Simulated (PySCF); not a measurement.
## [Tl(NCO)2]+ at several levels of theory

Computed with PySCF 2.14.0 (density fitting, no spin-orbit coupling) at the geometry relaxed with PBE:

```xyz
7
[Tl(NCO)2]+ (singlet)
Tl    0.0000    0.0000    1.2191
N     2.0165    0.0000    1.5309
C     2.8751    0.0000    0.6192
O     3.7858    0.0000   -0.1076
N    -2.0165    0.0000    1.5309
C    -2.8751    0.0000    0.6192
O    -3.7858    0.0000   -0.1076
```

| level | basis | state | HOMO (eV) | gap (eV) | charge on Tl1 (e) | dipole about the centre of mass (D) | largest force component (eV/Å) |
| --- | --- | --- | --- | --- | --- | --- | --- |
| PBE | Tl def2-SVP with ECP60, N def2-SVP, C def2-SVP, O def2-SVP | singlet | -12.54 | 2.30 | 0.91 | 1.04 | 0.01 |
| TPSS | the same | singlet | -12.61 | 2.46 | 0.97 | 1.02 | 0.18 |
| TPSSh | the same | singlet | -13.17 | 3.29 | 1.01 | 1.01 | 0.77 |
| revPBE | the same | singlet | -12.47 | 2.32 | 0.93 | 1.05 | 0.24 |
| BP86 | the same | singlet | -12.67 | 2.30 | 0.91 | 1.03 | 0.10 |
| PBE | Tl x2c-SVPall, N x2c-SVPall, C x2c-SVPall, O x2c-SVPall | singlet | -12.52 | 2.30 | 0.96 | 1.05 | 0.49 |

Charges are Mulliken's, which hang on the basis. The relaxation used the grid (50, 194), these runs (75, 302) or, all-electron (x2c bases, spin-free X2C Hamiltonian), (99, 590).

Question: What does PBE with Tl def2-TZVP with ECP60, N def2-TZVP, C def2-TZVP, O def2-TZVP give here?

Answer: state singlet, HOMO (eV) -12.53, gap (eV) 2.37, charge on Tl1 (e) 1.08, dipole about the centre of mass (D) 0.74, largest force component (eV/Å) 0.29. Time: 19 s on 2 threads of Arm Neoverse V1 (shared host), from free ions and atoms.

In the first row's basis the gap widens with exact exchange: 2.3 to 2.5 eV for PBE, BP86, revPBE, TPSS (none); 3.3 eV for TPSSh (a fixed share).

A frequency check found unstable modes (1, the lowest at -18 cm⁻¹), so the relaxed geometry is a saddle point, or these are noise.
